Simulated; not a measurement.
Input (PBE/def2-TZVP):

Input:
```yaml
crystal:
  periodic: [false, false, false]
  atoms:
    - {symbol: Hf, position_ang: [-0.00000000, -0.00000000, -0.20809134]}
    - {symbol: F, position_ang: [0.00000000, 0.00000000, 1.66473072]}
basis:
  gaussian:
    orbitals: def2-TZVP
hamiltonian:
  xc: {name: PBE}
magnetization: {spin_polarized: true, initial_magnetization: 1}
relax: {f_tol: 0.003, max_steps: 100}
```

End of the output:

```
relax step   1: F+E_penalty+E_count = -4021.84138576 eV  Δ(F+E_penalty+E_count) = +0.000e0 eV  max|allowed force component| = 1.464e-1 eV/Å  Δτ_max = 0.0000 Å  (290 SCF iters, accepted)
these checks for a lower state are left out or cut short: starts, cluster_reference, orbital_swaps, neighbouring_geometries, increment
integrals: 0.01 GiB planned
501 factors; their error is unknown
mean field: 0.17 GiB planned
mean field -4021.84176878 eV, -147.7999589004 hartree, gradient 1.1e-5 eV, S^2 0.775088; 0 other end points of the search recorded, 0 dependent functions left out
the calculation of the forces begins
reference -4021.84180344 eV, -147.7999601741 hartree; 11, 10 occupied and 60, 61 virtual orbitals, 501 factors
relax step   2: F+E_penalty+E_count = -4021.84176878 eV  Δ(F+E_penalty+E_count) = -3.830e-4 eV  max|allowed force component| = 2.794e-2 eV/Å  Δτ_max = 0.0022 Å  (39 SCF iters, accepted)
these checks for a lower state are left out or cut short: starts, cluster_reference, orbital_swaps, neighbouring_geometries, increment
integrals: 0.01 GiB planned
501 factors; their error is unknown
mean field: 0.17 GiB planned
mean field -4021.84178303 eV, -147.7999594239 hartree, gradient 1.1e-5 eV, S^2 0.775008; 0 other end points of the search recorded, 0 dependent functions left out
the calculation of the forces begins
reference -4021.84181768 eV, -147.7999606973 hartree; 11, 10 occupied and 60, 61 virtual orbitals, 501 factors
relax step   3: F+E_penalty+E_count = -4021.84178303 eV  Δ(F+E_penalty+E_count) = -1.425e-5 eV  max|allowed force component| = 1.657e-4 eV/Å  Δτ_max = 0.0005 Å  (39 SCF iters, accepted)
integrals: 0.01 GiB planned
501 factors; their error is unknown
mean field: 0.17 GiB planned
mean field evaluation 128: about -4021.5354 eV, gradient 8.8e0 eV
mean field evaluation 160: about -4021.2224 eV, gradient 3.2e-4 eV
mean field evaluation 192: about -4020.3523 eV, gradient 1.3e0 eV
mean field -4021.84178303 eV, -147.7999594239 hartree, gradient 1.0e-5 eV, S^2 0.775008; 14 other end points of the search recorded, 0 dependent functions left out
the calculation of the forces begins
reference -4021.84181768 eV, -147.7999606973 hartree; 11, 10 occupied and 60, 61 virtual orbitals, 501 factors
Total energy: -4021.84181768 eV, -147.7999606973 hartree
Atom 0 at     0.000000    -0.000000    -0.205388 Å, force     0.000000    -0.000000    -0.000166 eV/Å
Atom 1 at    -0.000000     0.000000     1.662027 Å, force    -0.000000     0.000000     0.000166 eV/Å
Dipole moment:     0.000000    -0.000000    -0.335354 e Å
```

The spin state was set by rule; other spins were not relaxed.
